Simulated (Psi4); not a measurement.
C₃H₅ (SMILES C=C[CH2-]), charge -1, singlet, at a GFN2-xTB geometry (the allyl anion in the gas phase).

Input for Psi4:
```
memory 2 GB

molecule {
-1 1
C     1.24912922   -0.00081785   -0.14395728
C    -0.04376143    0.37678916    0.12723292
H     1.49612271   -0.99599889   -0.49512334
H     2.08355553    0.68163225   -0.01861477
H    -0.16401581    1.41218838    0.47686311
C    -1.20905778   -0.34420025    0.02745271
H    -2.17283379    0.08706025    0.27818432
H    -1.22068872   -1.37550835   -0.30567940
}

set {
  basis aug-cc-pvdz
}

energy('fno-ccsd(t)')
print_variables()
```

### Question
What does this run give for the coupled-cluster correlation energy (without the perturbative part), number of basis functions, nuclear repulsion energy, MP2 correlation energy, total energy?

### Answer

```
Property                                                                    Result
------------------------------------------------------------------  --------------
coupled-cluster correlation energy (without the perturbative part)      -0.4902 Eh
number of basis functions                                                      114
nuclear repulsion energy                                                64.9433 Eh
MP2 correlation energy                                                  -0.4600 Eh
total energy                                                        -116.948448 Ha
```
